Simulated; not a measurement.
Species: Bk+. Configuration: [Rn] 5f9 7s1 (the NIST ground configuration).

All-electron calculation, non-relativistic Kohn-Sham, PBE, spin-unpolarised, spherical densities, point nucleus; relativity is left out, which matters for an element this heavy. Program: a radial shooting solver on a logarithmic mesh with Libxc functionals.

Energy parts (eV):
| part | energy |
|---|---|
| total | -791970.33 |
| kinetic | 791818.90 |
| electron-nucleus | -1878680.69 |
| Hartree | 307815.33 |
| exchange-correlation | -12923.87 |

Orbitals (lengths in bohr, moments of r in powers of bohr; r(max) is where P^2 peaks; r(90%) holds 90 % of the orbital's charge):
| orbital | occ. | eigenvalue (eV) | r(90%) | <r^2> | <r> | r(max) |
|---|---|---|---|---|---|---|
| 1s | 2 | -112136.9 | 0.0277 | 0.0003244 | 0.01558 | 0.01035 |
| 2s | 2 | -19661.03 | 0.0996 | 0.004961 | 0.06509 | 0.05591 |
| 2p | 6 | -19057.21 | 0.0884 | 0.003637 | 0.05485 | 0.04324 |
| 3s | 2 | -5041.589 | 0.235 | 0.02965 | 0.1614 | 0.1506 |
| 3p | 6 | -4742.737 | 0.227 | 0.02697 | 0.1528 | 0.1409 |
| 3d | 10 | -4184.379 | 0.203 | 0.02030 | 0.1321 | 0.1096 |
| 4s | 2 | -1307.516 | 0.485 | 0.1307 | 0.3411 | 0.3262 |
| 4p | 6 | -1166.892 | 0.488 | 0.1305 | 0.3396 | 0.3224 |
| 4d | 10 | -903.9789 | 0.491 | 0.1277 | 0.3337 | 0.3091 |
| 4f | 14 | -537.5337 | 0.485 | 0.1163 | 0.3166 | 0.2594 |
| 5s | 2 | -287.3896 | 0.977 | 0.5378 | 0.6942 | 0.6613 |
| 5p | 6 | -231.0911 | 1.02 | 0.5817 | 0.7204 | 0.6786 |
| 5d | 10 | -131.7028 | 1.15 | 0.7103 | 0.7914 | 0.7209 |
| 6s | 2 | -43.0042 | 2.26 | 2.801 | 1.583 | 1.429 |
| 6p | 6 | -27.8378 | 2.60 | 3.621 | 1.792 | 1.570 |
| 5f | 9 | -16.9981 | 1.78 | 1.526 | 1.120 | 0.8573 |
| 6d | 0 | -7.7585 | 4.45 | 9.573 | 2.848 | 2.171 |
| 7s | 1 | -7.7129 | 6.14 | 20.35 | 4.266 | 3.773 |
| 7p | 0 | -5.2094 | 7.53 | 30.44 | 5.217 | 4.602 |

The highest occupied level is 7s at -7.713 eV. The configuration is held as typed, so some empty levels lie below it. For comparison, the ionisation energy in NIST's Atomic Spectra Database is 11.9 eV (semi-empirical). In exact Kohn-Sham theory the highest level is minus the ionisation energy, but local and semilocal functionals leave it too shallow, through self-interaction and a potential that decays too fast; potentials with the right tail come closer. Summed over all electrons, <r^2> = 77.49 bohr^2, which gives a Langevin (diamagnetic) susceptibility term of -61.4 x 10^-6 cm^3/mol.

Beside tabulated values, note that spin-unpolarised runs miss the spin-polarisation part of the exchange energy of open shells.

The run behind this took 0.21 s of wall time on one thread (processor not recorded).
